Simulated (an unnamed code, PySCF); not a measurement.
Stretching the Al1–Br4 bond in AlBrH2 (SMILES [AlH2][Br]) (multiplicity 1 held, fragments rigid). Energies count from the point at 2.267 Å.
Geometry at that point (charge 0, multiplicity 1):
```xyz
4

Al    -0.835    -1.299     0.206
H     -0.324    -2.329     1.274
H     -2.126    -1.479    -0.668
Br     0.380     0.591    -0.094
```

```tsv
level	energy at R = 7.255 Å (kcal/mol)	cost
R-HF/3-21G	145.01	-
R-HF/def2-TZVPP	150.08	-
R-PBE/def2-TZVPP	107.19	×1
R-r2SCAN/def2-TZVPP	116.20	×3
R-wB97X-V/def2-TZVPP	147.52	×2
U-MP2/def2-TZVPP	109.32	-
R-SCS-MP2/def2-TZVPP	130.57	-
U-SCS-MP2/def2-TZVPP	107.24	-
R-CCSD/def2-TZVPP	124.48	-
U-CCSD/def2-TZVPP	104.27	-
R-CCSD(T)/def2-TZVPP	-6.82	×5
CASSCF(6,4)/def2-TZVPP	94.15	-
FIC-NEVPT4(SD) on CASSCF(6,4)/def2-TZVPP	106.52	-
FIC-MRCISD+Q on CASSCF(6,4)/def2-TZVPP	105.74	-
```

The rows run from -6.82 (R-CCSD(T)/def2-TZVPP) to 150.08 kcal/mol (R-HF/def2-TZVPP). In def2-TZVPP the value moves R-HF 150.08, R-CCSD 124.48, R-CCSD(T) -6.82, a shift of -156.90 from R-HF to R-CCSD(T). At this length restricted coupled cluster fails: R-CCSD ends too high and R-CCSD(T) has turned over and collapsed, so neither value is the bond's true energy (FIC-MRCISD+Q gives 105.74 and U-CCSD 104.27). The 3 R-functionals in def2-TZVPP without D3 or D4 span 40.33, from R-PBE to R-wB97X-V.

R- and RO- levels are restricted; in cc, def2 and unpolarised 6-31G sets they are followed outwards from rest. U- levels take the lowest unrestricted solution at each point, which mixes spins at long bonds. Active spaces are followed from a long bond inwards. Levels need not reach the same state.

Correlated levels freeze the cores. Filled d and f shells under p-block atoms count as core. Rows in 3-21G carry no dispersion term and start afresh at each structure; the Pople sets are all-electron and without relativity.

Doubts at one or more of the structures used: a restricted determinant that unrestricted orbitals would lower (R-HF/3-21G, R-HF/def2-TZVPP, R-PBE/def2-TZVPP, R-r2SCAN/def2-TZVPP, R-wB97X-V/def2-TZVPP, R-SCS-MP2/def2-TZVPP, R-CCSD/def2-TZVPP, R-CCSD(T)/def2-TZVPP); a spin-contaminated determinant (U-MP2/def2-TZVPP, U-SCS-MP2/def2-TZVPP, U-CCSD/def2-TZVPP); other coupled-cluster roots lie near (R-CCSD/def2-TZVPP, R-CCSD(T)/def2-TZVPP); T1 above 0.05 (R-CCSD/def2-TZVPP, R-CCSD(T)/def2-TZVPP); active orbitals that take no part (CASSCF(6,4)/def2-TZVPP, FIC-NEVPT4(SD) on CASSCF(6,4)/def2-TZVPP, FIC-MRCISD+Q on CASSCF(6,4)/def2-TZVPP).

Programs: unnamed code (Gaussian orbitals); PySCF for 3-21G rows. Each number belongs to the level named beside it.

Costs are rough ratios of core time to R-PBE/def2-TZVPP (about 2.7 s over the structures, on one shared machine); a dash marks a level with no comparable run of its own.

The unnamed code is an electronic-structure program.
